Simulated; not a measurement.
Coulomb parameter of the 5d shell of the iridium ion Ir3+ in the model configuration [Xe] 4f14 5d5 6s1, as a second difference U = [E(n + 0.5) + E(n - 0.5) - 2 E(n)] / (0.5)^2 with all orbitals relaxed. "Bare": the charge of the atom changes with n. "Screened": the 6s shell takes up the change at fixed total charge, which measures U(5d,5d) + U(6s,6s) - 2 U(5d,6s). Method: Dirac Kohn-Sham, BLYP, spin-unpolarised, spherical densities, finite nucleus; open shells are shared between the two j in proportion to 2j + 1; Fermi nuclear charge, rms radius 5.4032 fm; computed with a radial shooting solver on a logarithmic mesh with Libxc functionals. Estimate both.

Answer. U(bare) = 13.282 eV, U(screened by 6s) = 1.323 eV.

Cost: 5 timed runs behind this took 0.19 s of wall time each, on one thread (processor not recorded).
